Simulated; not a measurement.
Reactions of `C[SiH](O)[Si](O)(O)O`.

Calculated with an electronic-structure code (gas phase, PBE0-D4/def2-TZVP geometries, no zero-point term in ΔE). CBS: MP2 limit from def2 TZ/QZ plus the TZ coupled-cluster correction, frozen cores. This one scheme is used for every species. Functionals use def2-TZVPP. No spin–orbit coupling; open shells (•) take unrestricted orbitals. One conformer a species, not always the lowest.

```json
{"reaction": "`C[SiH](O)[Si](O)(O)O` + HCl → `O[SiH](Cl)[Si](O)(O)O` + CH₄", "r2SCAN-D4 (kcal/mol)": "-27.9", "HF/CBS(def2) (kcal/mol)": "-30.1", "CCSD(T)/CBS(def2) (kcal/mol)": "-27.2"}
{"reaction": "`C[SiH](O)[Si](O)(O)O` → `C[Si](O)(O)O` + `O[SiH]`", "r2SCAN-D4 (kcal/mol)": "43.5", "HF/CBS(def2) (kcal/mol)": "33.7", "CCSD(T)/CBS(def2) (kcal/mol)": "38.9"}
{"reaction": "`C[SiH](O)[Si](O)(O)O` → orthosilicic acid + `C[SiH]`", "r2SCAN-D4 (kcal/mol)": "50.1", "HF/CBS(def2) (kcal/mol)": "37.1", "CCSD(T)/CBS(def2) (kcal/mol)": "45.1"}
{"reaction": "`C[SiH](O)[Si](O)(O)O` + H₂S → `C[SiH](O)S` + `O[SiH](O)O`", "r2SCAN-D4 (kcal/mol)": "-21.5", "HF/CBS(def2) (kcal/mol)": "-25.3", "CCSD(T)/CBS(def2) (kcal/mol)": "-22.1"}
{"reaction": "`C[SiH](O)[Si](O)(O)O` + `N[Si](O)(O)O` → `O[Si](O)(O)N[Si](O)(O)O` + `C[SiH2]O`", "r2SCAN-D4 (kcal/mol)": "-25.1", "HF/CBS(def2) (kcal/mol)": "-29.8", "CCSD(T)/CBS(def2) (kcal/mol)": "-26.1"}
{"reaction": "`C[SiH](O)[Si](O)(O)O` + `N[SiH](O)F` → `C[Si@H](O)N[Si@@H](O)F` + `O[SiH](O)O`", "r2SCAN-D4 (kcal/mol)": "-23.0", "HF/CBS(def2) (kcal/mol)": "-28.3", "CCSD(T)/CBS(def2) (kcal/mol)": "-24.5"}
{"reaction": "`C[SiH](O)[Si](O)(O)O` + `[OH][AlH2]` → `O[Si](O)(O)[O][AlH2]` + `C[SiH2]O`", "r2SCAN-D4 (kcal/mol)": "-36.3", "HF/CBS(def2) (kcal/mol)": "-47.6", "CCSD(T)/CBS(def2) (kcal/mol)": "-37.8"}
{"reaction": "`C[SiH](O)[Si](O)(O)O` → `C[SiH]O`• + `O[Si](O)O`•", "r2SCAN-D4 (kcal/mol)": "76.3", "HF/CBS(def2) (kcal/mol)": "59.6", "CCSD(T)/CBS(def2) (kcal/mol)": "83.9"}
{"reaction": "`C[SiH](O)[Si](O)(O)O` + NH₃ → `C[SiH](N)O` + `O[SiH](O)O`", "r2SCAN-D4 (kcal/mol)": "-18.7", "HF/CBS(def2) (kcal/mol)": "-26.1", "CCSD(T)/CBS(def2) (kcal/mol)": "-20.1"}
{"reaction": "`C[SiH](O)[Si](O)(O)O` + H₂ → `C[SiH](O)[SiH](O)O` + H₂O", "r2SCAN-D4 (kcal/mol)": "26.3", "HF/CBS(def2) (kcal/mol)": "22.8", "CCSD(T)/CBS(def2) (kcal/mol)": "24.1"}
```

Largest T1 diagnostic: 0.016, for `O[SiH]`.

Wall-clock times of runs on species here (2 to 16 atoms): PBE0-D4/def2-TZVPP single point (25 runs), 0.05 to 11 s each on 2 to 4 threads, plus one NVIDIA H100 GPU for 5 of the runs; r2SCAN-D4/def2-TZVPP single point (25 runs), 0.2 to 13 s each on 2 to 4 threads, plus one NVIDIA H100 GPU for 5 of the runs; PBE0-D4/def2-TZVP relaxation (25 runs), 0.15 s to 3.8 min each on 2 to 4 threads, plus one NVIDIA H100 GPU for 5 of the runs; PBE0-D4/def2-TZVP vibrational analysis (21 runs), 0.15 s to 6 min each on 2 to 4 threads, plus one NVIDIA H100 GPU for one of the runs. They ran on various AMD EPYC and Arm Neoverse processors (where recorded). Some hosts and some GPUs were shared, and the program was a development build.
